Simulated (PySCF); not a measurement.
**`C#CC1=COC[C@H]1C=O`, C7H6O2**

Geometry:
```
atom   x (Å)   y (Å)   z (Å)
  C1   3.067   0.335   0.264
  C2   1.919  -0.011   0.340
  C3   0.569  -0.381   0.372
  C4  -0.086  -1.083   1.303
  O5  -1.399  -1.284   1.054
  C6  -1.712  -0.651  -0.188
  C7  -0.424   0.010  -0.718
  C8  -0.511   1.513  -0.771
  O9  -0.122   2.194  -1.674
 H10   4.072   0.628   0.219
 H11   0.289  -1.520   2.211
 H12  -2.503   0.083  -0.005
 H13  -2.094  -1.414  -0.873
 H14  -0.115  -0.367  -1.697
 H15  -0.956   1.956   0.143
```

Method used: PySCF, GIAO PBE0/pcSseg-1 magnetisability, rotational g tensor and spin-rotation constants, non-relativistic, gas phase. Geometry: GFN2-xTB.

(1) Give the nuclear spin-rotation constants along the inertial axes (H = +C I·J) beside the isotropic shieldings.

Results:

(1) Rotational constants 2.0358, 1.6974, 0.9794 GHz. A star marks the isotopologue with that one atom substituted, in its own axes.
```tsv
atom	isotope	Caa (kHz)	Cbb (kHz)	Ccc (kHz)	mean (kHz)	σ (ppm)
H10	1H	0.043	-0.165	-0.114	-0.079	28.9
H11	1H	-0.210	0.141	-0.092	-0.053	24.8
H12	1H	-0.143	-0.059	-0.039	-0.080	26.9
H13	1H	-0.118	-0.171	0.016	-0.091	26.9
H14	1H	-0.210	-0.180	0.045	-0.115	28.0
H15	1H	-0.123	-0.136	0.084	-0.059	22.1
C1	13C*	0.286	0.488	0.328	0.367	93.3
C2	13C*	0.044	0.563	0.341	0.316	108.2
C3	13C*	0.570	0.563	0.178	0.437	88.3
C4	13C*	0.763	0.796	0.246	0.602	20.6
O5	17O*	-0.233	-0.386	-0.160	-0.260	189.2
C6	13C*	0.493	0.290	0.249	0.344	114.2
C7	13C*	0.445	0.331	0.208	0.328	124.7
C8	13C*	0.740	0.609	0.520	0.623	-14.1
O9	17O*	-1.500	-0.753	-0.665	-0.973	-365.6
```
For the geometry as given, no vibrational averaging.

Cost: the PySCF run behind this (15 atoms in its input) took 32 s of wall time on one thread of Arm Neoverse V1, with a peak memory of 0.82 GiB. The host was shared, so the time is rough.
